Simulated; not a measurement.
The gradient vanishes at this geometry of [SnCl3]+ (point group D3h).

```xyz
4

Sn     0.0000     0.0000     0.0000
Cl     2.1579    -0.3375    -0.3859
Cl    -0.9945    -1.0168     1.7019
Cl    -1.1634     1.3542    -1.3160
```
Charge +1, spin multiplicity 1.

Task: Is this stationary point a minimum or a saddle point for frozen-core MP2/def2-TZVP with def2 ECPs, restricted? Give the evidence from the Hessian.

Result: Minimum. Modes (cm⁻¹): 106, 106, 112, 408, 479, 479.
